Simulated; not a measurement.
Born–Oppenheimer molecular dynamics of C₂H₆BF₂N (12 atoms, charge 0, multiplicity 1). It starts at the highest image of a converged band. Of that band: Neighbouring images differ by up to 2.1 eV, so the band resolves the path poorly. A vibrational analysis at the climbing image gives one clearly imaginary mode, 678i cm⁻¹: a first-order saddle point.

Method: RKS B3LYP-D4/def2-SVP.

| Quantity | Value |
| --- | --- |
| ensemble | NVE (velocity Verlet) |
| time step | 0.5 fs |
| steps asked | 200 |
| starting velocities drawn for | 300 K |
| seed | 2574 |

Frames 5 fs apart, positions in Å, forces in eV/Å.

Velocities at 0 fs (Å/ps):

```
B -6.40 3.70 2.02
N -5.42 4.93 1.33
C 2.60 1.08 -1.06
C 3.12 -10.03 6.01
H 9.08 0.40 -16.84
F 4.38 -2.09 -2.64
F -2.65 1.44 0.45
H 20.66 -4.82 4.80
H 20.61 -8.39 -23.01
H 10.75 17.96 -0.60
H 4.13 -9.59 -15.83
H -22.10 15.07 -6.32
```

```xyz
12
Properties=species:S:1:pos:R:3:forces:R:3 time_fs=0 energy_less_start_eV=0.000 T=300
B 0.122 0.342 1.280 0.00 0.00 0.03
N 0.571 -0.081 -0.236 0.01 0.02 0.00
C 0.047 0.686 -1.358 -0.01 0.00 0.00
C 0.000 -1.228 0.092 0.00 -0.01 -0.01
H -0.715 -0.644 1.579 0.01 0.01 0.00
F 1.164 0.332 2.152 -0.02 0.00 -0.01
F -0.628 1.481 1.190 0.00 -0.01 0.00
H -0.904 0.274 -1.746 0.00 0.00 0.00
H -0.122 1.724 -1.044 0.00 0.00 0.00
H 0.784 0.686 -2.176 0.00 0.00 0.00
H 0.541 -1.933 0.733 0.00 0.00 0.00
H -0.861 -1.640 -0.466 0.00 0.00 0.00
12
Properties=species:S:1:pos:R:3:forces:R:3 time_fs=5 energy_less_start_eV=0.203 T=144
B 0.097 0.360 1.288 1.51 -0.38 -0.63
N 0.545 -0.061 -0.227 0.52 -1.19 0.76
C 0.067 0.687 -1.365 0.25 0.08 -0.15
C 0.009 -1.266 0.113 -0.51 2.25 -0.91
H -0.688 -0.666 1.519 -0.26 -0.38 0.39
F 1.184 0.322 2.139 -0.79 0.13 -0.18
F -0.642 1.489 1.192 -0.29 0.11 0.27
H -0.860 0.240 -1.756 -0.22 0.24 -0.28
H -0.052 1.752 -1.120 -0.47 -0.09 0.39
H 0.826 0.747 -2.168 -0.03 -0.56 0.01
H 0.581 -2.011 0.688 -0.18 0.21 0.01
H -0.909 -1.569 -0.455 0.48 -0.43 0.32
12
Properties=species:S:1:pos:R:3:forces:R:3 time_fs=10 energy_less_start_eV=0.154 T=181
B 0.102 0.369 1.282 1.33 -0.43 -0.97
N 0.528 -0.059 -0.206 0.61 -0.31 0.25
C 0.090 0.690 -1.374 -0.66 0.01 0.05
C 0.010 -1.264 0.120 -0.41 1.40 0.38
H -0.704 -0.756 1.531 0.20 0.11 -0.05
F 1.195 0.313 2.123 -1.00 0.20 -0.07
F -0.659 1.497 1.199 -0.07 -0.47 0.49
H -0.851 0.260 -1.817 0.39 0.32 0.16
H -0.076 1.759 -1.114 -0.09 -0.51 0.07
H 0.865 0.695 -2.158 0.05 -0.22 0.03
H 0.587 -2.042 0.652 -0.06 0.38 0.03
H -0.890 -1.597 -0.402 -0.29 -0.47 -0.35
12
Properties=species:S:1:pos:R:3:forces:R:3 time_fs=15 energy_less_start_eV=0.132 T=199
B 0.136 0.370 1.255 0.43 0.65 -1.07
N 0.520 -0.060 -0.182 0.48 1.21 -1.07
C 0.105 0.689 -1.382 0.47 -0.69 0.58
C -0.003 -1.237 0.131 -1.96 -1.33 0.85
H -0.684 -0.833 1.533 0.19 0.12 -0.50
F 1.193 0.307 2.107 -0.62 0.21 0.32
F -0.677 1.499 1.211 0.44 -1.26 0.54
H -0.801 0.327 -1.863 -0.59 -0.57 -0.04
H -0.127 1.704 -1.080 0.33 0.64 -0.08
H 0.907 0.599 -2.137 -0.06 0.46 0.13
H 0.591 -2.005 0.634 0.29 -0.03 0.22
H -0.889 -1.707 -0.400 0.59 0.59 0.12
12
Properties=species:S:1:pos:R:3:forces:R:3 time_fs=20 energy_less_start_eV=-0.221 T=472
B 0.180 0.388 1.204 0.30 2.26 -1.55
N 0.522 -0.044 -0.175 0.37 1.09 -1.11
C 0.123 0.679 -1.380 -0.78 0.22 0.39
C -0.046 -1.230 0.165 0.18 -1.15 3.33
H -0.625 -0.898 1.412 -0.10 -0.65 -1.15
F 1.184 0.303 2.094 -0.55 -0.01 0.61
F -0.689 1.485 1.230 0.64 -1.65 0.65
H -0.819 0.299 -1.888 0.66 0.03 0.56
H -0.102 1.734 -1.077 0.39 -0.50 -0.50
H 0.945 0.596 -2.102 -0.03 0.40 -0.26
H 0.641 -1.964 0.650 -0.24 -0.01 -0.45
H -0.816 -1.726 -0.405 -0.85 -0.03 -0.51
12
Properties=species:S:1:pos:R:3:forces:R:3 time_fs=25 energy_less_start_eV=-1.046 T=1110
B 0.235 0.457 1.120 1.61 3.78 -0.49
N 0.529 -0.011 -0.184 0.07 -0.46 0.79
C 0.133 0.669 -1.372 1.15 0.21 -0.57
C -0.093 -1.250 0.248 1.57 -2.29 -4.12
H -0.622 -1.097 1.096 -2.85 0.32 3.81
F 1.166 0.300 2.089 -1.26 -0.27 0.12
F -0.694 1.451 1.257 0.38 -1.14 0.67
H -0.755 0.254 -1.823 -0.73 -0.20 -0.43
H -0.007 1.721 -1.163 -0.47 0.67 0.19
H 0.963 0.674 -2.113 -0.31 -0.32 -0.06
H 0.673 -1.959 0.575 0.07 -0.68 -0.38
H -0.846 -1.705 -0.468 0.76 0.39 0.47
12
Properties=species:S:1:pos:R:3:forces:R:3 time_fs=30 energy_less_start_eV=-1.274 T=1287
B 0.321 0.599 1.030 1.07 0.90 2.99
N 0.538 0.015 -0.183 -0.12 -2.26 0.60
C 0.154 0.667 -1.375 -1.31 0.98 -1.36
C -0.124 -1.303 0.294 -0.62 -0.20 0.42
H -0.980 -1.293 1.217 2.61 0.45 -1.85
F 1.134 0.293 2.085 -0.76 0.38 -0.56
F -0.694 1.405 1.292 -0.24 0.68 0.20
H -0.774 0.199 -1.812 0.51 0.58 0.07
H -0.003 1.778 -1.224 -0.35 -0.88 0.17
H 0.932 0.686 -2.151 0.25 -0.58 -0.16
H 0.680 -2.066 0.432 -0.69 0.33 0.42
H -0.775 -1.628 -0.496 -0.36 -0.38 -0.95
12
Properties=species:S:1:pos:R:3:forces:R:3 time_fs=35 energy_less_start_eV=-1.194 T=1220
B 0.429 0.761 0.998 -0.58 -2.57 2.20
N 0.545 0.006 -0.171 -0.33 -0.96 0.59
C 0.160 0.677 -1.403 0.22 -1.42 -0.44
C -0.163 -1.363 0.323 0.21 1.12 -4.48
H -0.919 -1.374 1.115 0.34 0.67 0.44
F 1.093 0.292 2.075 0.50 0.91 -0.04
F -0.697 1.366 1.330 -0.24 1.81 -0.12
H -0.742 0.239 -1.814 -0.67 -0.29 -0.36
H -0.079 1.717 -1.240 0.05 0.84 0.15
H 0.932 0.581 -2.204 -0.15 0.17 0.39
H 0.581 -2.147 0.374 0.45 -0.21 0.65
H -0.721 -1.605 -0.639 0.20 -0.06 1.02
12
Properties=species:S:1:pos:R:3:forces:R:3 time_fs=40 energy_less_start_eV=-0.526 T=706
B 0.521 0.868 1.013 -3.52 -4.66 0.05
N 0.547 -0.019 -0.150 -0.47 0.66 -0.22
C 0.160 0.667 -1.438 -1.49 -0.98 1.25
C -0.182 -1.402 0.267 1.72 2.19 1.10
H -0.859 -1.298 1.207 0.85 0.09 -1.66
F 1.059 0.301 2.065 1.95 0.71 1.36
F -0.702 1.349 1.367 0.76 2.10 -0.61
H -0.793 0.249 -1.868 0.49 0.01 0.28
H -0.129 1.743 -1.238 0.75 -0.68 -0.34
H 0.926 0.504 -2.197 0.31 0.49 -0.23
H 0.540 -2.232 0.456 -0.06 0.66 -0.01
H -0.676 -1.619 -0.642 -1.29 -0.60 -0.98
12
Properties=species:S:1:pos:R:3:forces:R:3 time_fs=45 energy_less_start_eV=-0.436 T=637
B 0.538 0.876 1.032 -4.62 -4.41 -0.93
N 0.539 -0.036 -0.134 -0.68 0.93 -1.64
C 0.140 0.634 -1.452 1.08 -1.34 1.09
C -0.161 -1.401 0.195 -1.16 2.41 1.27
H -0.817 -1.191 1.185 0.83 -0.57 -2.30
F 1.049 0.319 2.073 2.62 0.18 2.18
F -0.698 1.359 1.396 1.07 2.01 -0.89
H -0.785 0.238 -1.883 -0.21 -0.30 0.01
H -0.036 1.691 -1.290 0.00 0.65 0.13
H 0.956 0.531 -2.208 -0.37 0.02 0.25
H 0.509 -2.195 0.540 0.47 -0.05 -0.51
H -0.815 -1.724 -0.700 0.97 0.47 1.34
12
Properties=species:S:1:pos:R:3:forces:R:3 time_fs=50 energy_less_start_eV=-1.275 T=1282
B 0.459 0.788 1.034 -2.48 -2.78 0.56
N 0.522 -0.036 -0.145 -0.48 0.54 -2.08
C 0.135 0.582 -1.443 0.55 1.08 0.76
C -0.137 -1.360 0.133 2.44 0.66 0.79
H -0.771 -1.140 0.925 -1.68 -0.03 2.19
F 1.070 0.340 2.105 1.64 0.22 0.69
F -0.681 1.393 1.413 0.36 1.49 -0.90
H -0.799 0.176 -1.883 0.17 0.17 0.21
H 0.066 1.701 -1.326 -0.53 -0.66 0.15
H 0.938 0.554 -2.189 0.22 -0.71 -0.28
H 0.559 -2.138 0.507 0.00 0.17 -0.47
H -0.813 -1.760 -0.585 -0.20 -0.13 -1.63
12
Properties=species:S:1:pos:R:3:forces:R:3 time_fs=55 energy_less_start_eV=-1.460 T=1430
B 0.326 0.640 1.051 0.91 0.04 2.48
N 0.496 -0.029 -0.187 0.05 -0.10 0.50
C 0.144 0.545 -1.424 0.28 0.86 -1.79
C -0.086 -1.306 0.084 -3.51 -1.18 2.20
H -0.980 -1.130 1.010 2.34 -1.04 -1.99
F 1.111 0.363 2.146 -0.38 -0.07 -1.46
F -0.660 1.446 1.420 -0.25 0.48 -0.87
H -0.796 0.139 -1.846 0.04 0.18 0.08
H 0.057 1.626 -1.327 -0.32 0.51 0.02
H 0.937 0.432 -2.204 -0.24 -0.29 0.22
H 0.635 -2.068 0.385 0.07 -0.26 0.34
H -0.774 -1.769 -0.699 1.03 0.87 0.27
```

Of the whole run (100 fs, mean temperature of the second half 1269 K): The conserved energy stayed within 0.48 meV per atom of its start (net change 0.048 meV per atom), so the integration is sound. The kinetic energy rose, since the run started high on the potential surface and went downhill. A run of 0.1 ps of so small a system gives no equilibrium averages. The orbitals stay closed-shell, which can raise the energy where a bond breaks towards radicals; this wasn't checked here.

Time of the run: 6.3 min on 2 threads of Intel(R) Xeon(R) 6975P-C (Granite Rapids) (shared host), peak memory 0.28 GiB.
